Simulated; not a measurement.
The gradient vanishes at this geometry of F5HOW, reached from a start meant as WF5(OH).

```xyz
8

W     -0.2032     0.5027    -0.0881
F     -1.3246     1.8572    -0.6305
F      0.9122    -1.5006     0.4277
F      0.9440     0.6211    -1.5842
F     -0.7993     0.5070     1.7043
F     -1.2391    -0.9427    -0.6931
O      1.3399     1.1445     0.7527
H      0.3701    -2.1893     0.1112
```
Charge 0, spin multiplicity 3.

Task: A frequency calculation with PBE0/def2-TZVP with def2 ECPs, unrestricted follows. What does it show?

Result: Minimum, with the H on a fluorine instead of the oxygen (HF bound to WOF4). Harmonic wavenumbers (cm⁻¹): 55, 102, 111, 158, 175, 187, 190, 222, 232, 249, 314, 556 (the lowest ones). Another start of this set ends 13.3 kcal/mol lower at this level (the intended structure, bonds 5 F–W, 1 H–O, 1 O–W; Cs). At this point <S²> = 2.01. Spin–orbit coupling is left out, which matters for heavy atoms. The multiplicity was held at 3; other spin states were not computed. WF5(OH) is formally W(VI), d⁰, with a closed-shell singlet ground state, so both structures are excited triplets.
